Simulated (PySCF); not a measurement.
This PySCF input asks for the NMR shieldings of `C[C@@H]1CC[CH2][GeH2][AsH]1`, C5H13AsGe; the geometry comes from GFN2-xTB.

```python
import basis_set_exchange as bse
import numpy as np
from pyscf import gto, dft
from pyscf.prop import nmr

atoms = """
C    -2.579722    0.663760   -0.195485
C    -1.063663    0.531774   -0.337380
C    -0.636273   -0.906167   -0.034351
C     0.730907   -1.320528   -0.580950
C     1.907798   -0.827772    0.254650
Ge    1.982317    1.155562    0.293434
As   -0.206119    1.965584    0.790592
H    -2.883091    0.428959    0.825689
H    -2.896484    1.684794   -0.416610
H    -3.099912   -0.014071   -0.872887
H    -0.799541    0.759872   -1.378818
H    -0.662750   -1.079447    1.047280
H    -1.383721   -1.570872   -0.480919
H     0.833515   -0.950906   -1.606497
H     0.764992   -2.414331   -0.626809
H     1.812671   -1.207568    1.274778
H     2.834268   -1.236779   -0.150389
H     2.462792    1.612793   -1.075030
H     3.117805    1.587404    1.204486
H    -0.240938    1.148619    2.062181
"""
names = dict.fromkeys(["C", "Ge", "As", "H"], "pcSseg-1")
basis = {el: gto.basis.parse(bse.get_basis(n, elements=[el], fmt="nwchem")) for el, n in names.items()}
mol = gto.M(atom=atoms, basis=basis, charge=0, verbose=0)
mf = dft.RKS(mol, xc="PBE0")
mf.grids.level = 2
mf.grids.alignment = dft.numint.BLKSIZE   # the property module wants whole blocks of grid points
mf.conv_tol = 1e-9
mf.kernel()

calc = nmr.RKS(mf)   # GIAO
C = mf.mo_coeff
Co = C[:, mf.mo_occ > 0]
resp = mf.gen_response(singlet=True, hermi=2)
def vind(x):   # induced exchange potential for any number of trial vectors
    d = np.einsum("pi,xij,qj->xpq", C, 2 * x.reshape(-1, C.shape[1], Co.shape[1]), Co, optimize=True)
    return np.einsum("xpq,pi,qj->xij", resp(d - d.transpose(0, 2, 1)), C, Co, optimize=True).ravel()
mo1, _ = nmr.rhf.solve_mo1(calc, with_cphf=vind)
sigma = calc.kernel(mo1)
for i, s in enumerate(sigma):   # ppm
    w = np.linalg.eigvalsh((s + s.T) / 2)
    print("%2d %-2s iso %8.1f  s11 %8.1f  s22 %8.1f  s33 %8.1f" % (i, mol.atom_pure_symbol(i), w.mean(), *w))
```

Q: What does it print?

A: 
```
 0 C  iso    156.3  s11    127.4  s22    155.6  s33    185.9
 1 C  iso    151.4  s11    141.2  s22    152.2  s33    161.0
 2 C  iso    138.7  s11    126.3  s22    135.1  s33    154.7
 3 C  iso    153.8  s11    148.2  s22    151.2  s33    162.0
 4 C  iso    169.1  s11    158.4  s22    170.6  s33    178.2
 5 Ge iso   1509.7  s11   1446.4  s22   1471.9  s33   1610.9
 6 As iso   1644.2  s11   1352.3  s22   1601.4  s33   1978.9
 7 H  iso     30.4  s11     26.5  s22     28.5  s33     36.3
 8 H  iso     30.1  s11     24.9  s22     28.5  s33     37.1
 9 H  iso     30.3  s11     25.4  s22     27.3  s33     38.2
10 H  iso     30.3  s11     25.9  s22     29.8  s33     35.0
11 H  iso     30.3  s11     28.0  s22     28.9  s33     33.9
12 H  iso     29.6  s11     23.5  s22     29.8  s33     35.6
13 H  iso     30.1  s11     26.9  s22     28.3  s33     35.0
14 H  iso     29.3  s11     22.7  s22     28.0  s33     37.3
15 H  iso     30.8  s11     27.0  s22     28.2  s33     37.1
16 H  iso     30.4  s11     24.8  s22     27.7  s33     38.6
17 H  iso     27.6  s11     21.7  s22     22.0  s33     39.1
18 H  iso     27.5  s11     20.8  s22     21.4  s33     40.2
19 H  iso     29.1  s11     24.4  s22     24.5  s33     38.4
```

These numbers come from an equivalent density-fitted implementation of the same equations, which agrees with the script to about 0.01 ppm for H and up to a few tenths of a ppm for heavy atoms, so last digits may differ.

Relativistic effects, spin–orbit coupling among them, are left out; they matter for As, Ge and for the light atoms bonded to it.

Size and cost of the density-fitted run: 232 basis functions, 2.6 min wall time on 1 thread of an Intel Xeon, shared host; peak memory 1.1 GiB.
